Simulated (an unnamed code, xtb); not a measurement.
## C5H4O2: which of two isomers lies lower

We compare I, `O=Cc1ccoc1`, a singlet, with II, `O=Cc1ccco1`, a singlet. Both are isolated molecules in the gas phase, relaxed with B3LYP/def2-SVP, each in the lowest conformer that the search found.

Energies in hartree; the thermal terms are from GFN2-xTB frequencies at re-optimised GFN2-xTB minima (ideal gas, soft modes damped towards free rotors, one conformer each, 298.15 K, 1 atm) and include the zero-point energy:

```
                              I           II
E, CCSD(T)/def2-SVP  −342.170122  −342.170895
    E, MP2/def2-SVP  −342.098491  −342.099951
  E, MP2/def2-TZVPP  −342.726535  −342.728107
  zero-point energy     0.076788     0.076854
       H(298 K) − E     0.083500     0.083521
       G(298 K) − E     0.047024     0.047237
```

Q: Correct the CCSD(T) difference for the basis set by the MP2 change, then work out ΔE, ΔE₀, ΔH and ΔG for I → II in kcal/mol (1 Eh = 627.51 kcal/mol) and the equilibrium ratio [II]/[I].

A: 1. Differences II − I: CCSD(T) −0.000773, MP2 in the small set −0.001460, MP2 in the large set −0.001572 Eh.
2. ΔE = −0.000773 + (−0.001572 − (−0.001460)) = −0.000885 Eh = −0.56 kcal/mol.
3. ΔE₀ = ΔE + ΔZPE = −0.000885 + (+0.000066) Eh = −0.51 kcal/mol.
4. ΔH = ΔE + (+0.000021) Eh = −0.54 kcal/mol.
5. ΔG = ΔE + (+0.000213) Eh = −0.42 kcal/mol, so ΔS = (ΔH − ΔG)/T = −1.7 J/(mol K).
6. kT = 0.9442 mEh, so K = [II]/[I] = exp(−ΔG/kT) = exp(+0.71) ≈ 2.

The two are too close for this level to say which is favoured. An error of 1 kcal/mol in ΔG would change K by a factor of 5.4. Mirror images and further conformers aren't counted.

As drawn, both hold the same kinds of bond in the same numbers.

Other levels gave ΔE = −1.6 (GFN2-xTB); −0.5 (HF/STO-3G, GFN2-xTB geometries); −2.0 (r2SCAN-D4/def2-SVP, GFN2-xTB geometries); −1.6 (B3LYP/def2-SVP); +0.1 (HF/def2-SVP); −0.9 (MP2/def2-SVP); −0.5 (CCSD(T)/def2-SVP) kcal/mol. The correlated steps freeze 7 core orbitals. Programs: unnamed code, xtb 6.7.1.

Wall time of the runs with 11 atoms in the input: unnamed code (10 runs), 0.16 to 18 s each. They ran on 2 threads of Arm Neoverse V2. The times give a sense of scale. The hosts were shared, so the times are rough. The unnamed code was a development build.
